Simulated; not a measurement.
The numbers below are computed, except where a source is named.
Rf3+, configuration [Rn] 5f13 7s1 7p1 (not the ground configuration). Code: a radial shooting solver on a logarithmic mesh with Libxc functionals. Model: Dirac Kohn-Sham, LDA (Slater exchange, Perdew-Wang correlation), spin-unpolarised, spherical densities, point nucleus; open shells are shared between the two j in proportion to 2j + 1.

Radial electron density D(r) = 4 pi r^2 rho(r):

```
   r/bohr * D(r) (the largest magnitude, 207, reaches the edge; | marks zero)
 0.002764 |                                *
 0.003806 |                                       *
 0.005199 |                                            *
  0.00716 |                                              *
 0.009861 |                                           *
  0.01347 |                                       *
  0.01855 |                                         *
  0.02555 |                                                 *
   0.0349 |                                                      *
  0.04806 |                                                *
  0.06619 |                                             *
  0.09043 |                                                     *
   0.1245 |                                                *
   0.1715 |                                    *
   0.2343 |                                         *
   0.3226 |                            *
   0.4408 |               *
    0.607 |              *
   0.8359 |         *
    1.142 |    *
    1.573 | *
    2.166 |*
    2.959 *
    4.075 *
    5.611 *
    7.666 *
```

D(r) has 5 maxima, at r = 0.00677, 0.0349, 0.0995, 0.238, 0.534 bohr, and minima at 0.0151, 0.0611, 0.173, 0.497 bohr, inside which lie 2.16, 10.67, 30.34, 64.47 electrons.

Timing: the run behind this needed 0.26 s on one thread (processor not recorded).
